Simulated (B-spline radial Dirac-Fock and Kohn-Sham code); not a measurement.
**The Hs atom: differential elastic cross section for positrons at 876 eV**

Model: relativistic (Dirac) partial waves in the static field of the Dirac-Fock atom, without polarisation or absorption potentials. Program: an atomic code on a B-spline grid.

Input file task.json (cfg lists n, l and occupation; rrms is the nuclear radius in fm):

```json
{"items": [{
  "Z": 108,
  "q": 0,
  "cfg": [[1, 0, 2], [2, 0, 2], [2, 1, 6], [3, 0, 2], [3, 1, 6], [3, 2, 10], [4, 0, 2], [4, 1, 6], [4, 2, 10], [4, 3, 14], [5, 0, 2], [5, 1, 6], [5, 2, 10], [5, 3, 14], [6, 0, 2], [6, 1, 6], [6, 2, 6], [7, 0, 2]],
  "A": 269,
  "rrms": 5.9666,
  "do": "elastic",
  "energies": [[876.0, 1]],
  "theta": [0, 0.5, 1, 2, 4, 8, 12, 16, 24, 32, 45, 60, 75, 90, 105, 120, 135, 150, 165, 180]
}]}
```

Run with: `python xray2_run.py task.json out`

```tsv
θ (°)	dσ/dΩ (Å²/sr)
0	45.0
0.5	44.7
1	43.8
2	40.5
4	30.1
8	11.5
12	4.06
16	1.76
24	0.590
32	0.284
45	0.120
60	0.0584
75	0.0343
90	0.0227
105	0.0165
120	0.0130
135	0.0108
150	0.00952
165	0.00884
180	0.00863
```

The total elastic cross section is 3.16 Å², the first transport cross section 0.337 Å² and the second, weighted with (3/2) sin²θ, 0.606 Å². The mean deflection is ⟨1 − cos θ⟩ = 0.106, and 2.7 % of the collisions scatter beyond 90°.

Values without a named source are computed, but for edge energies of neutral atoms, which are taken from tables.
